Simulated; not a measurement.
The gradient vanishes at this geometry of SH4 (point group C3v).

```xyz
5

S      0.0000     0.0000    -0.3845
H      0.0000     0.0000     0.9451
H      1.5957     0.0000    -0.1869
H     -0.7979     1.3818    -0.1869
H     -0.7979    -1.3818    -0.1869
```
Charge 0, spin multiplicity 1.

**Question.** A frequency calculation with r2SCAN/def2-TZVP, restricted follows. What does it show?

**Answer.** Saddle of order 2, 861i, 861i cm⁻¹. Harmonic wavenumbers (cm⁻¹): 861i, 861i, 930, 930, 1131, 1408, 1408, 1552, 2689. The lowest imaginary mode moves mainly H3, H4, H5. Stepping along it and relaxing lowers the energy by 44.2 kcal/mol: the bonds are kept, in a shape that is four-coordinate with largest angles of 157° and 157° (that point against this one: H–S 1.40 against 1.33/1.61 Å; sorted bond angles differing by up to 39°), and the point group is then C4v (minimum).
